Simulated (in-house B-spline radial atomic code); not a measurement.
Ionisation energies along the 26-electron series, configuration [Ar] 3d8, as differences of self-consistent energies. Dirac energy differences include first-order Breit, QED and recoil terms. NIST's values go from ground level to ground level; the uncertainty of those that are theory runs from under 0.1 % in few-electron ions to several per cent in heavy many-electron ones. Computed with a B-spline radial code for spherical atoms: Dirac-Hartree-Fock, average of the configuration, finite nuclei.

```
  ion  configuration after  ionisation energy (eV)  IE/(q+1)² (eV)  Breit and QED recoil part (eV)  tabulated value (eV)    tabulated kind  computed minus tabulated (eV)
Hf46+             [Ar] 3d7                  4014.4          1.8173                         -2.9825                  3984  tabulated theory                             30
Ta47+             [Ar] 3d7                       ?               ?                               ?                     ?  tabulated theory                              ?
 W48+             [Ar] 3d7                       ?               ?                               ?                     ?    semi-empirical                              ?
Re49+             [Ar] 3d7                  4504.0          1.8016                          -3.556                  4468  tabulated theory                             36
Os50+             [Ar] 3d7                  4673.4          1.7968                         -3.7621                  4635  tabulated theory                             38
Ir51+             [Ar] 3d7                  4846.0          1.7922                          -3.976                  4806  tabulated theory                             40
Pt52+             [Ar] 3d7                  5021.8          1.7877                         -4.1978                  4980  tabulated theory                             42
Au53+             [Ar] 3d7                  5200.6          1.7835                         -4.4277                  5156  tabulated theory                             45
Hg54+             [Ar] 3d7                  5382.7          1.7794                         -4.6657                  5335  tabulated theory                             48
Tl55+             [Ar] 3d7                  5567.9          1.7755                         -4.9122                  5518  tabulated theory                             50
Pb56+             [Ar] 3d7                       ?               ?                               ?                     ?  tabulated theory                              ?
Bi57+             [Ar] 3d7                  5947.7          1.7681                         -5.4307                  5892  tabulated theory                             56
Po58+             [Ar] 3d7                  6142.4          1.7646                         -5.7032                  6084  tabulated theory                             58
At59+             [Ar] 3d7                  6340.3          1.7612                         -5.9846                  6279  tabulated theory                             61
Rn60+             [Ar] 3d7                  6541.4           1.758                         -6.2751                  6476  tabulated theory                             65
Fr61+             [Ar] 3d7                  6745.6          1.7548                          -6.575                  6678  tabulated theory                             68
Ra62+             [Ar] 3d7                  6953.0          1.7518                         -6.8843                  6881  tabulated theory                             72
Ac63+             [Ar] 3d7                  7163.7          1.7489                         -7.2031                  7088  tabulated theory                             76
Th64+             [Ar] 3d7                  7377.5          1.7462                         -7.5318                  7299  tabulated theory                             79
Pa65+             [Ar] 3d7                  7594.6          1.7435                         -7.8703                  7510  tabulated theory                             85
```

Q: Fill in the row of Ta47+.

A: ionisation energy (eV): 4174.5; IE/(q+1)² (eV): 1.8118; Breit and QED recoil part (eV): -3.1663; tabulated value (eV): 4143; computed minus tabulated (eV): 31.

Q: Fill in the row of W48+.

A: ionisation energy (eV): 4337.7; IE/(q+1)² (eV): 1.8066; Breit and QED recoil part (eV): -3.3574; tabulated value (eV): 4309; computed minus tabulated (eV): 29.

Q: Fill in the row of Pb56+.

A: ionisation energy (eV): 5756.2; IE/(q+1)² (eV): 1.7717; Breit and QED recoil part (eV): -5.1671; tabulated value (eV): 5703; computed minus tabulated (eV): 53.

Where a p, d or f electron is removed, the computed value is a mean over both j, so part of the spin-orbit splitting enters the gap to the tabulated one, beside averaging over terms, missing correlation and the tabulated value's own uncertainty.

Run times: 40 timed runs behind this took 0.33 to 0.92 s of wall time each (median 0.56 s), on one thread (processor not recorded).
